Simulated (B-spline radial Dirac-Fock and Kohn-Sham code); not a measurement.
The computed values come from a radial finite-basis atomic code: a relativistic independent-particle model: LDA orbitals of the hole state, radiative multipoles to third order, Auger rates from the Coulomb interaction with a continuum orbital, Dirac-Fock energies. Free neutral atoms.

Q: Order these holes by natural width, smallest first.
A. No K (1s)
B. Hf M5 (3d5/2)
C. Er K (1s)
D. Os L2 (2p1/2)
E. Ag L3 (2p3/2)

A: B (1.67 eV), E (2.16 eV), D (5.14 eV), C (27.7 eV), A (139 eV).
